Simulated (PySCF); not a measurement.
A PySCF script (with the pyscf-properties extension) for the NMR shieldings of SMILES CN[CH2][GeH2][NH2], C2H10GeN2, on a GFN2-xTB geometry:

```python
import basis_set_exchange as bse
import numpy as np
from pyscf import gto, dft
from pyscf.prop import nmr

atoms = """
C     2.292227    0.466642    0.086580
N     0.948281    0.136530   -0.344614
C     0.136564   -0.432919    0.715304
Ge   -1.690591   -0.728171   -0.030806
N    -2.420972    0.742163   -0.801138
H     2.833255   -0.389583    0.517976
H     2.231124    1.247690    0.845649
H     2.858194    0.848536   -0.762127
H     1.001647   -0.534830   -1.107885
H     0.081371    0.297471    1.527438
H     0.570621   -1.349533    1.140540
H    -1.638007   -1.747196   -1.137297
H    -2.678726   -1.188166    1.005531
H    -2.688812    1.477843   -0.161196
H    -1.840590    1.161513   -1.515867
"""
names = dict.fromkeys(["C", "N", "Ge", "H"], "pcSseg-1")
basis = {el: gto.basis.parse(bse.get_basis(n, elements=[el], fmt="nwchem")) for el, n in names.items()}
mol = gto.M(atom=atoms, basis=basis, charge=0, verbose=0)
mf = dft.RKS(mol, xc="PBE0")
mf.grids.level = 2
mf.grids.alignment = dft.numint.BLKSIZE   # the property module wants whole blocks of grid points
mf.conv_tol = 1e-9
mf.kernel()

calc = nmr.RKS(mf)   # GIAO
C = mf.mo_coeff
Co = C[:, mf.mo_occ > 0]
resp = mf.gen_response(singlet=True, hermi=2)
def vind(x):   # induced exchange potential for any number of trial vectors
    d = np.einsum("pi,xij,qj->xpq", C, 2 * x.reshape(-1, C.shape[1], Co.shape[1]), Co, optimize=True)
    return np.einsum("xpq,pi,qj->xij", resp(d - d.transpose(0, 2, 1)), C, Co, optimize=True).ravel()
mo1, _ = nmr.rhf.solve_mo1(calc, with_cphf=vind)
sigma = calc.kernel(mo1)
for i, s in enumerate(sigma):   # ppm
    w = np.linalg.eigvalsh((s + s.T) / 2)
    print("%2d %-2s iso %8.1f  s11 %8.1f  s22 %8.1f  s33 %8.1f" % (i, mol.atom_pure_symbol(i), w.mean(), *w))
```

Q: Give the expected output.

A: 
```
 0 C  iso    142.7  s11    116.5  s22    126.6  s33    185.0
 1 N  iso    230.0  s11    189.3  s22    222.7  s33    278.1
 2 C  iso    139.4  s11    113.6  s22    134.3  s33    170.4
 3 Ge iso   1405.7  s11   1254.9  s22   1421.4  s33   1540.9
 4 N  iso    271.0  s11    241.1  s22    269.0  s33    302.8
 5 H  iso     29.2  s11     25.1  s22     27.0  s33     35.6
 6 H  iso     29.4  s11     25.2  s22     27.5  s33     35.4
 7 H  iso     28.7  s11     24.2  s22     26.2  s33     35.8
 8 H  iso     32.0  s11     22.1  s22     33.9  s33     40.1
 9 H  iso     29.6  s11     25.8  s22     29.2  s33     33.8
10 H  iso     29.4  s11     25.3  s22     28.0  s33     34.8
11 H  iso     27.5  s11     20.7  s22     22.9  s33     38.7
12 H  iso     27.2  s11     20.6  s22     22.2  s33     38.9
13 H  iso     32.2  s11     24.2  s22     27.2  s33     45.1
14 H  iso     31.4  s11     22.6  s22     28.1  s33     43.5
```

These numbers come from an equivalent density-fitted implementation of the same equations, which agrees with the script to about 0.01 ppm for H and up to a few tenths of a ppm for heavy atoms, so last digits may differ.

Relativistic effects, spin–orbit coupling among them, are left out; they matter for Ge and for the light atoms bonded to it.

Size and cost of the density-fitted run: 159 basis functions, 21 s wall time on 1 thread of an Arm Neoverse V1, shared host; peak memory 0.68 GiB.
